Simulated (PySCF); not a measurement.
**Effect of structural changes**

Computed, not measured: TDDFT CAM-B3LYP/aug-cc-pVDZ excited states, vertical, gas phase in PySCF. Geometry: PBE0-D3(BJ)/def2-SVP.

Each molecule in one low-energy conformer.

The calculation is non-relativistic, which matters for the atoms heavier than Zn.

Problem. How does the largest two-photon cross section among the few lowest singlets (linear parallel light, single beam, Lorentzian half width 0.1 eV, states within 0.08 eV summed) change along this series?
- FC(F)(F)c1ccccc1Br (H on C replaced by Br)
- Fc1ccccc1C(F)(F)F (H on C replaced by F)
- Oc1ccccc1C(F)(F)F (H on C replaced by OH)

Solution. 
| molecule | S1 (eV) | f(S1) | largest σ (GM) | at photon λ (nm) |
| --- | --- | --- | --- | --- |
| FC(F)(F)c1ccccc1Br | 5.19 | 0.021 | 0.6 | 431 |
| Fc1ccccc1C(F)(F)F | 5.34 | 0.024 | 1.3 | 345 |
| Oc1ccccc1C(F)(F)F | 5.08 | 0.050 | 1.0 | 364 |

The largest two-photon cross section among the few lowest singlets (linear parallel light, single beam, Lorentzian half width 0.1 eV, states within 0.08 eV summed) is lowest for FC(F)(F)c1ccccc1Br and highest for Fc1ccccc1C(F)(F)F.

Time and hardware: 3 timed runs behind this (inputs of 15 to 16 atoms) took 2 to 2.7 min of wall time each, on one thread of Arm Neoverse V1 or Intel Xeon Platinum 8488C. The hosts were shared with other jobs, which can slow a run.
